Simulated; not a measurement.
Gas-phase electronic energies from the program, PBE0-D4/def2-TZVP geometries. CCSD(T)/CBS is the MP2 limit (def2-TZVPP, def2-QZVPP) plus CCSD(T) − MP2 in def2-TZVPP, frozen cores. This one scheme is used for every species. Functionals use def2-TZVPP. B3LYP here is the variant with VWN-RPA as its local correlation; programs differ in this. Scalar relativity is left out up to krypton. Each species was taken in one conformer, which may not be the lowest.

Reaction (hydrogenolysis of a C–O bond): `OC(O)=[N][ZnH]` + H₂ → `O/C=[N]/[ZnH]` + H₂O

| level | ΔE (kJ/mol) | difference from CCSD(T)/CBS |
| --- | --- | --- |
| LDA (SPW92) | -18.0 | 27.3 |
| r2SCAN-D4 | -26.0 | 19.3 |
| PBE0-D4 | -33.0 | 12.3 |
| B3LYP-D4 | -36.7 | 8.6 |
| r2SCAN0-D4 | -29.1 | 16.2 |
| BHLYP-D4 | -37.8 | 7.5 |
| ωB97M-V | -34.3 | 11.0 |
| PBE | -34.5 | 10.8 |
| revPBE | -39.6 | 5.7 |
| B3LYP | -41.7 | 3.6 |
| HF/def2-SVP | -27.4 | 17.9 |
| CCSD/def2-TZVPP | -44.3 | 1.0 |
| HF/def2-QZVPP | -44.6 | 0.7 |
| MP2/def2-QZVPP | -42.7 | 2.6 |
| SCS-MP2/def2-QZVPP | -45.3 | 0.0 |
| MP2/CBS(def2) | -44.0 | 1.3 |
| CCSD(T)/CBS | -45.3 | 0 |

**Question.** What do rigid-rotor, harmonic-oscillator terms from PBE0-D4/def2-TZVP frequencies (298.15 K, 1 bar) make of the CCSD(T)/CBS value? (Estimate.)

**Answer.** The program gave: ΔZPE = +14.8 kJ/mol, ΔH = -31.2 kJ/mol, ΔS = 34 J/(mol·K), ΔG = -41.3 kJ/mol.

Largest T1 diagnostic among the species: 0.017.

Leaving LDA and LC-ωPBE aside and taking each functional with its dispersion term where it has one, the values, not all of them listed here, spread over 15.1 kJ/mol, from B2PLYP to r2SCAN-D4. LDA lies +16.5 kJ/mol from PBE without D4. At CCSD(T), def2-SVP lies +21.9 kJ/mol from the extrapolated value and def2-TZVPP +4.1 kJ/mol.

CCSD(T)/CBS has its own doubt, a few kJ/mol, so smaller differences from it don't rank the levels.

Wall-clock times of runs on species here (2 to 8 atoms): CCSD(T)/def2-SVP single point (2 runs), 0.1 to 0.15 s each on 2 threads; BHLYP-D4/def2-TZVPP single point (4 runs), 0.1 to 2.1 s each on 2 to 4 threads; LC-wPBE/def2-TZVPP single point (2 runs), 1.1 to 1.8 s each on 2 to 4 threads; PBE0-D4/def2-TZVP vibrational analysis (4 runs), 0.15 to 69 s each on 2 to 4 threads. They ran on AMD EPYC 9R45 or Intel Xeon 6975P-C (where recorded). Some hosts were shared, so the times are rough. The program was a development build.
